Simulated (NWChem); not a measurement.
```
                       SMILES   formula       geometry optimised at
-  --------------------------  --------  --------------------------
A                    FC(F)C=C    C3H4F2         PBE-D3(BJ)/def2-SVP
B                  [Cl][MoH5]    MoH5Cl               PBE0/def2-SVP
C                B(O)([SeH])O   BH3SeO2               PBE0/def2-SVP
D  C1O[Si@](O)([SiH3])[SiH2]1  CH8O2Si3  B3LYP/6-31G* (spherical d)
```

Question: Rank by vertical ionisation energy (ΔSCF), lowest first, as NWChem gives it at B3LYP/def2-SVP; def2 core potentials past Kr. Flexible species stand in one conformer each, which need not be the lowest.

Answer: D (8.82 eV), C (9.39 eV), B (10.16 eV), A (10.74 eV)
